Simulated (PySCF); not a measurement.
# Ionisation energy of Th⁶⁵⁺ by level of theory

Th⁶⁵⁺ [Ar] 3d7 (4F) → Th⁶⁶⁺ [Ar] 3d6 (5D), as a difference of total energies. Calculation: PySCF 2.14, in an uncontracted even-tempered set (17 s from 19 bohr⁻², ratio 2.5; 13 p from 25 bohr⁻², ratio 2.5; 7 d from 25 bohr⁻², ratio 2.5; 4 f from 97 bohr⁻², ratio 2.7; 3 g from 150 bohr⁻², ratio 2.7); scalar relativity by spin-free X2C-1e. Correlated levels: outer shells: [Ne] frozen; virtual orbitals above 40 to 60 times the deepest correlated orbital energy dropped. The calculations carry no spin-orbit coupling.

```tsv
method	ionisation energy (eV)
UHF	7540.8
LDA	7538.6
PBE	7540.5
PBE0	7541.2
r2SCAN	7543.3
B3LYP	7541.5
B2PLYP	7541.6
MP2 (outer shells)	7541.9
SCS-MP2 (outer shells)	7542.1
```

Spin-orbit coupling is strong in these open shells (close to jj coupling). The scalar numbers leave it out and a first-order estimate fails, so it can dominate the gap to the real levels.

Breit and QED terms and the two-electron picture change are absent.

For comparison: 7480 ± 30 eV (theoretical estimate listed by NIST; NIST Atomic Spectra Database, ionization energies).
